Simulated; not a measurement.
Reactions of C2H9OPSi (`C[SiH](C)OP`).

Computed with an electronic-structure code on PBE0-D4/def2-TZVP structures; ΔE is electronic, products minus reactants. CCSD(T)/CBS adds triple-zeta CCSD(T) − MP2 to the extrapolated MP2 energy (def2 sets, frozen cores). def2 core potentials past Kr. For Ge, Sn outer-core shells are correlated without core-valence functions, which leaves a few kJ/mol of doubt a bond. Scalar relativity is left out up to krypton. Each species was taken in one conformer, which may not be the lowest.

Question: Order these by ΔE at CCSD(T)/CBS, lowest first. (Estimate.)
A. `C[SiH](C)OP` + tert-butanol → `COC(C)(C)C` + `C[SiH2]OP`
B. `C[SiH](C)OP` + `[CH2]1[NH][SnH2]1` → `C[N]1[CH2][SnH2]1` + `C[SiH2]OP`
C. `C[SiH](C)OP` + `[SH][Ge][Cl]` → `C[S][Ge][Cl]` + `C[SiH2]OP`

Answer: C (+13.8 kcal/mol), B (+16.2 kcal/mol), A (+24.2 kcal/mol).

Largest T1 diagnostic: 0.016, for `[CH2]1[NH][SnH2]1`.

Wall times of runs on species here: PBE0-D4/def2-TZVP vibrational analysis (4 runs), 20 s to 2.2 min each. They ran on 2 to 4 threads of various AMD EPYC and Arm Neoverse processors (where recorded). Some shared hosts; development build.
